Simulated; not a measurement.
Consider the cleavage of the Al–Si bond: `C[SiH](O)[AlH][OH]` + `BO` → `B[O][AlH][OH]` + `C[SiH2]O`.

Gas-phase electronic energies from the program, PBE0-D4/def2-TZVP geometries. CBS: MP2 limit from def2 TZ/QZ plus the TZ coupled-cluster correction, frozen cores. This one scheme is used for every species. Functionals use def2-TZVPP. One conformer a species, not always the lowest.

```
     level  ΔE (kJ/mol)
r2SCAN0-D4       -156.8
   r2SCANh       -155.8
```

Problem. What does CCSD(T)/CBS give? (Best estimate.)

Solution. Computed: -155.3 kJ/mol. The listed levels differ from it by -1.5, -0.5 kJ/mol.

Problem. What do rigid-rotor, harmonic-oscillator terms from PBE0-D4/def2-TZVP frequencies (298.15 K, 1 bar) make of the CCSD(T)/CBS value? (An estimate is asked.)

Solution. The calculation gave: ΔZPE = -6.6 kJ/mol, ΔH = -162.9 kJ/mol, ΔS = 1 J/(mol·K), ΔG = -163.1 kJ/mol. Modes under 50 cm⁻¹ make the entropy rough.

Largest T1 diagnostic among the species: 0.014.

From PBE to PBE0 (25 % exact exchange), in def2-TZVPP and without D4, ΔE moves by −9.3 kJ/mol. In def2-TZVPP, CCSD(T) changes the Hartree–Fock value by +26.2 kJ/mol (the triples alone add +4.1 kJ/mol) and MP2 changes it by +16.7 kJ/mol. The D4 term adds +3.1 kJ/mol with B3LYP and +2.0 kJ/mol with PBE0; it sums over pairs of atoms, weighted by their polarisabilities, and B3LYP, whose exchange is more repulsive, gets the larger term.

CCSD(T)/CBS has its own doubt, a few kJ/mol and more with outer-core shells, so smaller differences from it don't rank the levels.

B3LYP here is the variant with VWN-RPA as its local correlation; programs differ in this.

Wall-clock times of runs on species here (5 to 12 atoms): PBE0-D4/def2-TZVPP single point (4 runs), 0.65 to 4.1 s each; r2SCAN0-D4/def2-TZVPP single point (4 runs), 1.3 to 7 s each; PBE0-D4/def2-TZVP relaxation (4 runs), 3.9 to 43 s each; CCSD(T)/def2-TZVPP single point (4 runs), 2.5 s to 4.2 min each; PBE0-D4/def2-TZVP vibrational analysis (4 runs), 13 s to 3.3 min each. They ran on 2 to 4 threads of Arm Neoverse V1 or Intel Xeon Platinum 8259CL (where recorded). Some hosts were shared with other jobs. The program was a development build.
